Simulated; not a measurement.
Reactions of FH₇Si₃, SMILES `F[SiH]([SiH3])[SiH3]`.

Program: an electronic-structure code. Geometries: PBE0-D4/def2-TZVP. ΔE: electronic, gas phase. CBS: MP2 limit from def2 TZ/QZ plus the TZ coupled-cluster correction, frozen cores. DFT in def2-TZVPP. Elements past krypton have def2 core potentials. For Br, Hf outer-core shells are correlated without core-valence functions, which leaves a few kJ/mol of doubt a bond. Scalar relativity is left out up to krypton. One conformer a species, not always the lowest.

| reaction | B2PLYP (kJ/mol) |
| --- | --- |
| `F[SiH]([SiH3])[SiH3]` + `F[CH]1[CH2][AlH]1` → `F[CH]1[CH2][Al]1[SiH3]` + `F[SiH2][SiH3]` | -21 |
| `F[SiH]([SiH3])[SiH3]` + `S[SiH2]S` → `[SiH3]S[SiH2]S` + `F[SiH2][SiH3]` | -63 |
| `F[SiH]([SiH3])[SiH3]` + `[AlH2][S][SiH3]` → `[SiH3][AlH][S][SiH3]` + `F[SiH2][SiH3]` | -10 |
| `F[SiH]([SiH3])[SiH3]` + `[OH][Al]([OH])[Br]` → `[OH][Al]([Br])[O][SiH3]` + `F[SiH2][SiH3]` | -113 |
| `F[SiH]([SiH3])[SiH3]` + `C[O][Hf]([NH2])([OH])[OH]` → `C[O][Hf]([NH2])([OH])[O][SiH3]` + `F[SiH2][SiH3]` | -126 |
| `F[SiH]([SiH3])[SiH3]` + `OPS` → `OP([SiH3])S` + `F[SiH2][SiH3]` | -10 |

(1) Give the CCSD(T)/CBS values in the same order. (An estimate is asked.)

Largest T1 diagnostic: 0.015, for `C[O][Hf]([NH2])([OH])[OH]`.

Results:

(1) The program gave: -19, -65, -12, -108, -120, -10 kJ/mol.

Wall-clock times of runs on species here: PBE0-D4/def2-TZVP vibrational analysis (12 runs), 40 s to 2.5 min each. They ran on 2 to 4 threads of various AMD EPYC, Arm Neoverse and Intel Xeon processors (where recorded), plus one NVIDIA H100 GPU for 2 of the runs. Some shared hosts and GPUs; development build.
